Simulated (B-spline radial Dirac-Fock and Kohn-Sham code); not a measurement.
**Subshell photoionisation cross sections of Md⁷⁺ against photon energy**

System: mendelevium as Md⁷⁺, configuration [Rn] 5f8.

Calculated with a B-spline atomic structure program, using a relativistic central-field model (Hartree-Slater potential of the initial state, Latter tail, multipole expansion of the photon field, Dirac-Fock thresholds). Values are in kb; a dash marks an energy below the computed threshold.

| hν (eV) | 1s | 3s | 3p3/2 | 5p3/2 | 5d5/2 |
| --- | --- | --- | --- | --- | --- |
| 326 | – | – | – | – | 179 |
| 548 | – | – | – | 151 | 174 |
| 1350 | – | – | – | 48.4 | 79.7 |
| 2010 | – | – | – | 26.2 | 42.5 |
| 2170 | – | – | – | 23.2 | 37.2 |
| 2580 | – | – | – | 17.5 | 27.0 |
| 2860 | – | – | – | 14.7 | 22.0 |
| 5390 | – | – | – | 4.64 | 5.43 |
| 5750 | – | – | 53.2 | 4.10 | 4.64 |
| 5980 | – | – | 49.7 | 3.80 | 4.21 |
| 7080 | – | – | 36.8 | 2.71 | 2.74 |
| 7800 | – | 7.76 | 30.6 | 2.23 | 2.12 |
| 10700 | – | 5.19 | 16.2 | 1.14 | 0.882 |
| 11300 | – | 4.79 | 14.4 | 1.01 | 0.754 |
| 22400 | – | 1.46 | 2.95 | 0.204 | 0.0906 |
| 28200 | – | 0.983 | 1.64 | 0.114 | 0.0421 |
| 35200 | – | 0.623 | 0.912 | 0.0639 | 0.0197 |
| 108000 | – | 0.0536 | 0.0371 | 0.00270 | 0.000337 |

At 108000 eV the multipoles beyond E1 give 8.8 % of 3s, 32.9 % of 3p3/2, 32.6 % of 5p3/2, 55.4 % of 5d5/2.

Run: 10 s of CPU time on 1 thread of Neoverse-N1 (shared host), peak memory 0.43 GiB.
